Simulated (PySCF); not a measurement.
A geometry optimisation, step by step.

Co(CHO)(CO)4, C₅HCoO₅ (singlet state).
Bonds: Co1–C2, Co1–C5, Co1–C7, Co1–C9, Co1–C11, C2–O3, C5–O6, C7–O8, C9–O10, C11–O12. Hydrogens: H4 on C2.

Computed by this run: PBE0-D3(BJ)/def2-SVP geometry optimisation, gas phase (PySCF 2.14.0); density fitting, grid level 1; the optimiser is geomeTRIC in internal coordinates, started from a GFN2-xTB structure with every atom displaced at random (about 0.03 Å). 6 of its 23 geometries are shown. The frame can shift and turn from step to step; on so coarse a grid that alone can change the energy by a few meV, and forces under 0.02 eV/Å are noise.

Step 0: E = -53023.6044 eV, largest atomic force 4.747 eV/Å
```
atom  x, y, z in Å  |  force x, y, z in eV/Å
Co1     0.109   -0.073   -0.321   -1.661   1.775   0.113
C2     -0.113   -0.005    1.633    0.248  -0.516   1.933
O3     -1.154   -0.221    2.233    2.305   0.587  -0.970
H4      0.929    0.256    2.200   -2.020  -0.361  -0.594
C5      0.027    0.040   -2.158    0.373  -0.379   3.248
O6     -0.002    0.113   -3.271   -0.183   0.213  -2.813
C7      1.895    0.041   -0.230    1.390  -0.259  -0.060
O8      3.050    0.073   -0.211   -1.646   0.036   0.062
C9     -0.948    1.501    0.008    2.351  -3.171  -1.280
O10    -1.586    2.391    0.221   -1.505   2.114   0.564
C11    -0.803   -1.613   -0.124    2.536   3.902  -0.937
O12    -1.288   -2.586    0.071   -2.188  -3.941   0.734
```

Step 4: E = -53024.1519 eV, largest atomic force 0.372 eV/Å
```
atom  x, y, z in Å  |  force x, y, z in eV/Å
Co1     0.038   -0.016   -0.310   -0.114   0.191   0.048
C2     -0.003   -0.033    1.686   -0.018  -0.022   0.308
O3     -0.964   -0.272    2.354    0.302   0.092  -0.198
H4      0.988    0.212    2.178   -0.323  -0.045  -0.083
C5     -0.010    0.048   -2.115    0.045  -0.055   0.124
O6     -0.058    0.102   -3.249   -0.004   0.000  -0.096
C7      1.821    0.045   -0.178    0.168  -0.040  -0.214
O8      2.957    0.085   -0.078   -0.158   0.007   0.059
C9     -0.923    1.481   -0.099    0.098  -0.194   0.083
O10    -1.551    2.420    0.047   -0.021   0.082  -0.010
C11    -0.818   -1.581   -0.156    0.072   0.015  -0.011
O12    -1.362   -2.573   -0.029   -0.047  -0.030  -0.008
```

Step 9: E = -53024.1626 eV, largest atomic force 0.079 eV/Å
```
atom  x, y, z in Å  |  force x, y, z in eV/Å
Co1     0.024   -0.018   -0.312    0.019  -0.033   0.010
C2      0.008    0.001    1.688    0.024   0.008  -0.003
O3     -0.931   -0.275    2.367    0.016  -0.004   0.000
H4      0.977    0.313    2.162   -0.030   0.007  -0.006
C5     -0.052    0.010   -2.115    0.018  -0.002   0.017
O6     -0.101    0.028   -3.250   -0.013   0.005  -0.016
C7      1.815    0.006   -0.229   -0.022   0.012   0.034
O8      2.949    0.035   -0.115    0.001  -0.010  -0.023
C9     -0.882    1.496   -0.076    0.025  -0.013  -0.013
O10    -1.462    2.466    0.075   -0.019   0.006   0.005
C11    -0.835   -1.581   -0.135   -0.004   0.075  -0.025
O12    -1.395   -2.563   -0.009   -0.016  -0.053   0.020
```

Step 13: E = -53024.1696 eV, largest atomic force 0.156 eV/Å
```
atom  x, y, z in Å  |  force x, y, z in eV/Å
Co1    -0.003   -0.029   -0.311   -0.125   0.058  -0.071
C2      0.113    0.096    1.678    0.020  -0.005  -0.002
O3     -0.689   -0.347    2.440    0.044   0.026   0.006
H4      1.013    0.649    2.062   -0.042  -0.005  -0.017
C5     -0.173   -0.083   -2.110    0.137  -0.069  -0.004
O6     -0.250   -0.139   -3.243   -0.061   0.038   0.033
C7      1.782   -0.118   -0.300    0.020  -0.013   0.136
O8      2.917   -0.169   -0.202   -0.006  -0.002  -0.082
C9     -0.820    1.543   -0.109    0.062  -0.017   0.007
O10    -1.327    2.557    0.014   -0.038  -0.016   0.006
C11    -0.931   -1.543   -0.031   -0.059  -0.080   0.003
O12    -1.517   -2.499    0.162    0.050   0.085  -0.016
```

Step 18: E = -53024.1830 eV, largest atomic force 0.189 eV/Å
```
atom  x, y, z in Å  |  force x, y, z in eV/Å
Co1    -0.034   -0.041   -0.295    0.034  -0.060   0.065
C2      0.275    0.246    1.656    0.012  -0.059  -0.017
O3     -0.160   -0.429    2.537    0.015   0.059  -0.067
H4      0.933    1.128    1.885   -0.031  -0.014   0.022
C5     -0.273   -0.228   -2.074   -0.002  -0.022   0.034
O6     -0.428   -0.346   -3.194    0.008   0.009  -0.027
C7      1.732   -0.310   -0.334   -0.026   0.023   0.005
O8      2.859   -0.490   -0.345   -0.031   0.010  -0.004
C9     -0.770    1.579   -0.218   -0.031   0.068   0.006
O10    -1.249    2.614   -0.158    0.041  -0.054  -0.003
C11    -1.063   -1.459    0.153    0.093   0.152  -0.062
O12    -1.707   -2.348    0.438   -0.081  -0.113   0.048
```

Step 22: E = -53024.1839 eV, largest atomic force under 0.02 eV/Å
```
atom  x, y, z in Å  |  force x, y, z in eV/Å
Co1    -0.024   -0.045   -0.296    0.009   0.007   0.001
C2      0.224    0.215    1.663   -0.003  -0.004  -0.002
O3     -0.322   -0.403    2.522    0.000   0.000  -0.002
H4      0.947    1.032    1.928   -0.001   0.003   0.001
C5     -0.231   -0.203   -2.082   -0.002  -0.004  -0.002
O6     -0.365   -0.299   -3.207    0.003   0.000  -0.001
C7      1.747   -0.263   -0.319   -0.002  -0.004   0.005
O8      2.879   -0.403   -0.317    0.001   0.005   0.000
C9     -0.777    1.567   -0.191   -0.005  -0.007  -0.002
O10    -1.261    2.597   -0.115    0.003   0.008  -0.001
C11    -1.035   -1.485    0.102   -0.003  -0.003   0.006
O12    -1.668   -2.392    0.363    0.001   0.000  -0.003
```

Q: Summarise the path.

A: The energy falls by 55.91 kJ/mol from step 0 to step 22; nine tenths of that is first reached at step 4. It rises by more than 0.2 meV at steps 11, 17 and 20. The largest force goes from 4.747 to under 0.02 eV/Å. Among the bonds Co1–C9 changes most, from 1.925 to 1.782 Å; the atoms move by 0.344 Å rms after alignment.

Q: Follow the three bonds and two angles with the largest change from start to end.

A: 
| step | E above end (kJ/mol) | largest force (eV/Å) | Co1–C9 (Å) | C2–H4 (Å) | Co1–C5 (Å) | C2–Co1–C7 (°) | C2–Co1–C5 (°) |
| --- | --- | --- | --- | --- | --- | --- | --- |
| 0 | 55.91 | 4.747 | 1.925 | 1.215 | 1.843 | 93.4 | 169.4 |
| 1 | 16.56 | 1.921 | 1.883 | 1.163 | 1.832 | 88.9 | 173.3 |
| 2 | 9.72 | 1.224 | 1.793 | 1.100 | 1.813 | 90.3 | 174.7 |
| 3 | 5.67 | 0.648 | 1.769 | 1.106 | 1.806 | 88.8 | 175.9 |
| 4 | 3.09 | 0.372 | 1.792 | 1.133 | 1.808 | 87.0 | 176.9 |
| 5 | 2.41 | 0.116 | 1.785 | 1.123 | 1.806 | 88.6 | 176.3 |
| 6 | 2.31 | 0.065 | 1.780 | 1.120 | 1.804 | 88.0 | 176.6 |
| 7 | 2.23 | 0.054 | 1.779 | 1.121 | 1.804 | 88.0 | 176.8 |
| 8 | 2.14 | 0.082 | 1.780 | 1.122 | 1.804 | 87.9 | 176.8 |
| 9 | 2.06 | 0.079 | 1.781 | 1.123 | 1.805 | 87.8 | 176.8 |
| 10 | 1.83 | 0.097 | 1.782 | 1.124 | 1.806 | 87.4 | 176.9 |
| 11 | 7.11 | 0.674 | 1.787 | 1.129 | 1.815 | 84.4 | 177.0 |
| 12 | 2.08 | 0.315 | 1.784 | 1.126 | 1.811 | 85.9 | 177.1 |
| 13 | 1.39 | 0.156 | 1.783 | 1.124 | 1.808 | 86.5 | 177.2 |
| 14 | 1.15 | 0.135 | 1.783 | 1.124 | 1.807 | 86.5 | 177.1 |
| 15 | 0.53 | 0.088 | 1.782 | 1.122 | 1.806 | 85.8 | 176.9 |
| 16 | 0.37 | 0.052 | 1.781 | 1.122 | 1.806 | 85.5 | 177.1 |
| 17 | 1.10 | 0.488 | 1.781 | 1.124 | 1.804 | 82.0 | 176.4 |
| 18 | 0.09 | 0.189 | 1.781 | 1.123 | 1.805 | 83.7 | 177.3 |
| 19 | 0.00 | 0.062 | 1.782 | 1.123 | 1.805 | 84.3 | 177.6 |
| 20 | 0.11 | 0.049 | 1.782 | 1.122 | 1.805 | 85.0 | 177.4 |
| 21 | 0.03 | 0.024 | 1.782 | 1.123 | 1.805 | 84.7 | 177.4 |
| 22 | 0.00 | under 0.02 | 1.782 | 1.123 | 1.805 | 84.6 | 177.4 |

What follows is the cost of the whole optimisation. On one thread, Arm Neoverse V1 (aarch64), shared host with 64 logical CPUs at a one-minute load of 17, this took 7.6 min and 0.76 GiB of memory at its peak.
